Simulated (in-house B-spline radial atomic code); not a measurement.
Whole-atom quantities along the 87-electron series, configuration [Xe] 4f14 5d10 5f7 6s2. Breit and QED terms are first order and not part of the total energy; the density at the nucleus is averaged over the nuclear charge. Computed with a B-spline radial code for spherical atoms: Dirac-Hartree-Fock, average of the configuration, finite nuclei.

For ions that NIST doesn't list, the configuration is carried over from the isoelectronic series.

```tsv
ion	Z	E/Z² (Eh)	Σ<r²> (bohr²)	n(0)/Z³ (bohr⁻³)	Lamb diamagnetic shielding (ppm)	repulsion over attraction	Breit energy (eV)	vacuum polarisation (eV)	Dirac less non-relativistic energy (Eh)
No15+	102	-3.5249	19.985	11.663	16801	0.1239	1457.61	-410.39	-3951.86
Lr16+	103	-3.5468	19.025	12.266	17119	0.12252	1512.48	-437.4	-4149.59
Rf17+	104	-3.5688	18.143	12.973	17445	0.12113	1569.2	-466.59	-4356.77
Db18+	105	-3.5911	17.328	13.73	17778.5	0.11973	1627.8	-497.87	-4573.36
Sg19+	106	-3.6136	16.573	14.542	18120	0.11832	1688.34	-531.39	-4799.8
Bh20+	107	-3.6364	15.871	15.412	18470	0.1169	1750.89	-567.34	-5036.54
Hs21+	108	?	?	?	?	?	?	?	?
Mt22+	109	-3.6825	14.606	17.265	19196.3	0.11404	1882.31	-646.88	-5542.16
Ds23+	110	?	?	?	?	?	?	?	?
Rg24+	111	?	?	?	?	?	?	?	?
Cn25+	112	-3.754	12.989	20.62	20363.2	0.10968	2096.83	-789.9	-6391.01
Fl27+	114	-3.8033	12.062	23.297	21200.2	0.10673	2252.69	-904.22	-7024.17
Mc28+	115	-3.8286	11.636	24.852	21639.8	0.10523	2334.94	-968.52	-7363.63
Lv29+	116	-3.8543	11.233	26.448	22092.6	0.10374	2420.09	-1037.29	-7718.2
Ts30+	117	-3.8805	10.851	28.225	22561.9	0.10223	2508.5	-1111.92	-8090.04
Og31+	118	-3.9071	10.488	30.145	23047.8	0.1007	2600.25	-1192.52	-8479.53
```

Question: Fill in the row of Hs21+.

Answer: E/Z² (Eh): -3.6594; Σ<r²> (bohr²): 15.217; n(0)/Z³ (bohr⁻³): 16.376; Lamb diamagnetic shielding (ppm): 18829.5; repulsion over attraction: 0.11547; Breit energy (eV): 1815.59; vacuum polarisation (eV): -606.09; Dirac less non-relativistic energy (Eh): -5284.35.

Question: Fill in the row of Ds23+.

Answer: E/Z² (Eh): -3.706; Σ<r²> (bohr²): 14.033; n(0)/Z³ (bohr⁻³): 18.266; Lamb diamagnetic shielding (ppm): 19573.8; repulsion over attraction: 0.1126; Breit energy (eV): 1951.35; vacuum polarisation (eV): -690.92; Dirac less non-relativistic energy (Eh): -5812.14.

Question: Fill in the row of Rg24+.

Answer: E/Z² (Eh): -3.7299; Σ<r²> (bohr²): 13.495; n(0)/Z³ (bohr⁻³): 19.429; Lamb diamagnetic shielding (ppm): 19963.3; repulsion over attraction: 0.11114; Breit energy (eV): 2022.88; vacuum polarisation (eV): -738.78; Dirac less non-relativistic energy (Eh): -6095.33.

Question: With what power of Z does the column «vacuum polarisation (eV)» change over this range?

Answer: A fit of the logarithm of its size against log Z from Z = 102 to 118 has slope 7.32.

Cost: 32 timed runs behind this took 0.07 to 2.5 s of wall time each (median 0.38 s), on one thread (processor not recorded).
